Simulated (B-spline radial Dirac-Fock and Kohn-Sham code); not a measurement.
Rn 3s: cross section and angular parameters

System: the free radon atom, [Xe] 4f14 5d10 6s2 6p6; threshold 4482.0 eV (tabulated edge). The computed values come from a radial atomic solver: Dirac-Hartree-Slater photoionisation with a Latter tail; cross sections with all multipoles, angular parameters from the dipole term and its interference with E2.

For linearly polarised light dσ/dΩ = σ/(4π) [1 + β P₂(cos θ) + (δ + γ cos²θ) sin θ cos φ], with θ from the polarisation vector and φ the angle between the beam and the projection of the electron momentum on the plane normal to the polarisation.

| hν (eV) | σ (kb) | β | γ |
| --- | --- | --- | --- |
| 6000 | 11.0 | 1.843 | 0.894 |
| 6390 | ? | ? | ? |
| 6860 | 8.97 | 1.858 | 0.610 |
| 7090 | 8.51 | 1.861 | 0.548 |
| 8230 | 6.69 | 1.872 | 0.300 |
| 8340 | 6.54 | 1.873 | 0.280 |
| 9251.7 | 5.50 | 1.880 | 0.141 |
| 9970 | 4.84 | 1.884 | 0.056 |
| 12500 | 3.25 | 1.894 | -0.129 |
| 13100 | 2.98 | 1.896 | -0.153 |

Task: Give the values at 6390 eV.

Result: σ = 9.99 kb, β = 1.850, γ = 0.753. For an s subshell δ is negligible.
